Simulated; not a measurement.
The numbers below are computed, except where a source is named.
U6+, 86 electrons, occupied as [Rn]. Code: a radial shooting solver on a logarithmic mesh with Libxc functionals. Model: non-relativistic Kohn-Sham, PBE, spin-polarised, spherical densities, point nucleus; relativity is left out, which matters for an element this heavy.

Unscreened Slater integrals over Kohn-Sham orbitals (cm^-1). They are taken over the spin-up orbitals.

integral,value
"F0(6p,6p)",117170
"F2(6p,6p)",64955
"F0(6p,6s)",121520
"G1(6p,6s)",84510
"F0(6p,5d)",141510
"F2(6p,5d)",48509
"G1(6p,5d)",12982
"G3(6p,5d)",13136
"F0(6p,5p)",143590
"F2(6p,5p)",44506
"G0(6p,5p)",7837.4
"G2(6p,5p)",10936
"F0(6s,6s)",126630
"F0(6s,5d)",150870
"G2(6s,5d)",17458
"F0(6s,5p)",153330
"G1(6s,5p)",12091
"F0(5d,5d)",228270
"F2(5d,5d)",121670
"F4(5d,5d)",83205
"F0(5d,5p)",238970
"F2(5d,5p)",127300
"G1(5d,5p)",161490
"G3(5d,5p)",102380
"F0(5p,5p)",251650
"F2(5p,5p)",136400

Run time: the calculation behind this took 0.17 s of wall time on one thread (processor not recorded).
